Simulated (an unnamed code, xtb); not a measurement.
# C6H6BrP: which of two isomers lies lower

Structure I is `CC1=C(Br)C=CP=C1`, a singlet and structure II is `CC1=PC=CC=C1Br`, a singlet. Both are isolated molecules in the gas phase, relaxed with PBE-D3(BJ)/def2-SVP.

Quicker runs give these differences E(II) − E(I): GFN2-xTB +0.50 kcal/mol; HF/STO-3G +0.96 kcal/mol (at GFN2-xTB geometries); r2SCAN-D4/def2-SVP −0.64 kcal/mol (at GFN2-xTB geometries).

Estimate E(II) − E(I) at the level CCSD(T)/def2-SVP + ΔMP2/def2-TZVPP.

Too close to call at this level: CCSD(T)/def2-SVP + ΔMP2/def2-TZVPP gives E(II) − E(I) = +0.12 kcal/mol.

How the difference moves with the method:

```csv
level,geometry,E(II) − E(I) (kcal/mol),departure from the last row (kcal/mol),"job, with rough time for the two"
GFN2-xTB,GFN2-xTB,+0.50,+0.38,optimisation
HF/STO-3G,GFN2-xTB,+0.96,+0.84,"single point, 0.52 s"
r2SCAN-D4/def2-SVP,GFN2-xTB,−0.64,−0.76,"single point, 2.6 s"
PBE-D3(BJ)/def2-SVP,PBE-D3(BJ)/def2-SVP,−0.60,−0.72,"optimisation, 9.6 s"
HF/def2-SVP,PBE-D3(BJ)/def2-SVP,+0.09,−0.03,part of the CCSD(T) run
MP2/def2-SVP,PBE-D3(BJ)/def2-SVP,−0.16,−0.28,part of the CCSD(T) run
CCSD(T)/def2-SVP,PBE-D3(BJ)/def2-SVP,+0.02,−0.10,single point
CCSD(T)/def2-SVP + ΔMP2/def2-TZVPP,PBE-D3(BJ)/def2-SVP,+0.12,,"single point, 57 s"
```

As drawn, both hold the same kinds of bond in the same numbers.

The largest departure from CCSD(T)/def2-SVP + ΔMP2/def2-TZVPP is that of HF/STO-3G, 0.84 kcal/mol. The last row adds to CCSD(T) the change of the MP2 difference between the two basis sets, here +0.10 kcal/mol.

With thermal terms from frequencies at re-optimised GFN2-xTB minima (ideal gas, soft modes damped towards free rotors, one conformer each, 298.15 K, 1 atm): the zero-point term adds −0.05 kcal/mol; ΔH is +0.10 and ΔG +0.07 kcal/mol.

The correlated steps freeze 20 core orbitals; the filled d shell of Br is correlated, in a basis made for valence electrons. Programs: unnamed code, xtb 6.7.1; the last row on 4 threads of Intel(R) Xeon(R) 6975P-C (Granite Rapids) on a shared host.

Wall time of the runs with 14 atoms in the input: unnamed code (10 runs), 0.26 to 18 s each. They ran on 4 threads of Intel Xeon 6975P-C (Granite Rapids). The times give a sense of scale. The machines were shared with other jobs. The unnamed code was a development build.
